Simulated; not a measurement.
Es V, configuration [Rn] 5f9. Calculated with a radial shooting solver on a logarithmic mesh with Libxc functionals: Dirac Kohn-Sham, BLYP, spin-unpolarised, spherical densities, point nucleus; open shells are shared between the two j in proportion to 2j + 1; speed of light set to 171.295 atomic units (1.25 times the physical value, a model run).

Normalised radial functions P(r) = r R(r) (large component), r in bohr:

r,5f7/2
0.00188,0.0000
0.002919,0.0000
0.004532,0.0000
0.007037,0.0001
0.01093,0.0003
0.01683,0.0013
0.02613,0.0059
0.04057,0.0246
0.063,0.0867
0.09782,0.2424
0.1519,0.4807
0.234,0.5454
0.3633,0.0605
0.564,-0.7593
0.8758,-1.0651
1.36,-0.7103
2.095,-0.2713
3.252,-0.0501
5.05,-0.0029

5f7/2: eigenvalue -52.463 eV, 1 radial node at r = 0.376 bohr, <r> = 1.03 bohr, 90 % of the charge inside 1.61 bohr.

Time and hardware: the run behind this took 0.2 s of wall time on one thread (processor not recorded).
